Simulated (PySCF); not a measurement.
C4H8BrGa.
Geometry (PBE0-D3(BJ)/def2-SVP, Å), atoms numbered from 1 in this order:
```
atom  x, y, z in Å
Br1    1.4378    2.5560    2.5872
Ga2    0.5979    1.0603    1.0671
C3    -0.7450    1.2791   -0.3636
C4    -1.0082   -0.1988   -0.6887
C5     0.2759   -1.0485   -0.5786
C6     0.9789   -0.8555    0.7737
H7    -1.6481    1.8429   -0.0916
H8    -0.2777    1.8026   -1.2165
H9    -1.7528   -0.6000    0.0227
H10   -1.4489   -0.3234   -1.6921
H11    0.0351   -2.1087   -0.7649
H12    0.9630   -0.7465   -1.3900
H13    0.4943   -1.4468    1.5704
H14    2.0420   -1.1341    0.7641
```

NICS = −σ at a ghost point: NICS(0) at the centroid of the ring atoms, NICS(1) 1 Å to either side along the normal of their mean plane, zz for the tensor component along that normal. Level: GIAO PBE/pcSseg-1 (PySCF, non-relativistic, gas phase) on the PBE0-D3(BJ)/def2-SVP geometry, one conformer. Spin–orbit coupling is left out although an atom past zinc is present.

Ring bond lengths (Å): Ga2–C3 1.974, C3–C4 1.536, C4–C5 1.544, C5–C6 1.536, C6–Ga2 1.975.

Problem. What do the NICS probes read (ppm)?

Solution. 
| ring | type | NICS(0) | NICS(1), two faces | NICS(1)zz, two faces | rms pucker (Å) | centre to ring atoms, mean (Å) |
| --- | --- | --- | --- | --- | --- | --- |
| Ga2–C3–C4–C5–C6 | 5-membered ring with Ga; formal bonds all single | -3.6 | -3.2 / -3.1 | -2.2 / -2.1 | 0.19 | 1.43 |

Problem. What do they say, and how far can they be read as aromaticity?

Solution. 
- Ga2–C3–C4–C5–C6: mean NICS(1)zz -2.2 ppm, near zero. C3, C4, C5, C6 have four or more neighbours, so the value isn't read as a sign of a π ring current.

Problem. Give the inner angles of the rings.

Solution. 
- Ga2–C3–C4–C5–C6: Ga2 97.5°, C3 99.4°, C4 111.8°, C5 112.0°, C6 99.5°; sum 520.2° against 540° for a flat convex ring.

Problem. How do the values depend on the level or the medium?

Solution. 
```csv
level,"NICS(0), Ga2–C3–C4–C5–C6","mean NICS(1)zz, Ga2–C3–C4–C5–C6"
"PBE/pcSseg-1, gas",-3.6,-2.2
"PBE0/pcSseg-1, gas",-3.7,-2.0
```

The geometry is the same throughout.

Wall time of the runs with 14 atoms in the input: PBE0/pcSseg-1 NMR shielding, 26 s; PBE/pcSseg-1 NMR shielding, 32 s. They ran on one thread (processor not recorded). Each time covers all that its run computed.
